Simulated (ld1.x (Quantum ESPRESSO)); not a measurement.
**Scattering properties, ultrasoft potential for calcium**

calcium, ultrasoft, made with ld1.x (Quantum ESPRESSO) 7.5 (LDA (PZ), scalar-relativistic). Core [Ne], reference 3s2 3p6 3d0 4s2 4p0. Waves: 3s (bound): rcut 1.90, rcutus 2.50 bohr; 4s (bound): rcut 1.90, rcutus 2.50 bohr; 3p (bound): rcut 1.80, rcutus 2.30 bohr; 4p (bound, empty): rcut 1.80, rcutus 2.30 bohr; 3d (bound, empty): rcut 2.05, rcutus 2.80 bohr; 3d channel at 3.45 Ry: rcut 2.05, rcutus 2.80 bohr; 4f channel at 0.4 Ry: rcut 2.30, rcutus 2.65 bohr. Local part: all-electron potential smoothed inside 2.00 bohr (lloc = -1). Core correction: Bessel-smoothed model core, default radius (core density twice the valence density). Augmentation charge: built from norm-conserving waves at rcut, not smoothed further.

The phase is arctan(r·u′/u) with u = r·R(r), unwrapped; energies in Ry, scanned from -5 to 5 Ry. A pole is an energy at which the radial function vanishes at the test radius. The pseudo phase is shifted by a multiple of π to meet the all-electron one at the reference energy, and phase errors are pseudo minus all-electron; the curves can meet again beyond the range given. Levels narrower than the energy grid can be missing from the lists of poles.

**Question.** For each channel, where are the poles, and over which energies does the pseudopotential scatter like the atom?

**Answer.**

| channel | radius (bohr) | reference energy (Ry) | poles, all-electron | poles, pseudo | unbroken range about the reference energy with phases within 0.05 rad | phase error 1 Ry above the reference energy (rad) |
| --- | --- | --- | --- | --- | --- | --- |
| s | 3.04 | -0.28 | -3.42, 1.69 | -3.62, 2.74 | not even at the reference energy | +0.486 |
| p | 3.04 | -0.11 | -2.00, 2.43 | -2.19, 0.06 | not even at the reference energy | -1.672 |
| d | 3.04 | -0.16 | 0.14, 3.57 | 0.04 | not even at the reference energy | +0.167 |
| f | 3.04 | 0.40 | 3.27 | 3.26 | below 0.7 | -0.275 |

A Bessel basis up to 400 Ry misses an occupied level by 0.06 Ry, so cutoffs and ghosts were not judged. Its overlap operator is not positive definite in a basis up to 400 Ry (lowest eigenvalue s -0.16), so the file is unfit for use: the generalised eigenproblem breaks down once the basis is large enough, and its test numbers describe a broken file. The potential misses its own reference levels by up to 2.7 eV, so it is not fit for use.

Phases in the p channel:

```
E (Ry)  all-electron  pseudo
 -5.00         1.414   1.414
 -4.74         1.409   1.409
 -4.48         1.404   1.403
 -4.22         1.398   1.397
 -3.96         1.391   1.390
 -3.70         1.383   1.382
 -3.44         1.373   1.373
 -3.18         1.361   1.360
 -2.92         1.346   1.343
 -2.66         1.324   1.312
 -2.40         1.277   1.188
 -2.14         0.837  -1.655
 -1.88        -1.716  -1.762
 -1.62        -1.792  -1.798
 -1.36        -1.833  -1.827
 -1.10        -1.874  -1.856
 -0.84        -1.924  -1.891
 -0.58        -1.992  -1.935
 -0.32        -2.096  -1.999
 -0.06        -2.279  -2.167
  0.20        -2.647  -5.185
  0.46        -3.335  -5.378
  0.72        -3.967  -5.628
  0.98        -4.287  -6.030
  1.24        -4.450  -6.557
  1.50        -4.545  -6.995
  1.76        -4.609  -7.266
  2.02        -4.656  -7.429
  2.28        -4.693  -7.532
  2.54        -4.725  -7.603
  2.80        -4.753  -7.655
  3.06        -4.781  -7.694
  3.32        -4.809  -7.724
  3.58        -4.840  -7.749
  3.84        -4.876  -7.769
  4.10        -4.921  -7.787
  4.36        -4.985  -7.802
  4.62        -5.083  -7.815
  4.88        -5.262  -7.827
```

Run time: the calculation behind this took 2.1 s (wall time) on one thread (processor not recorded).
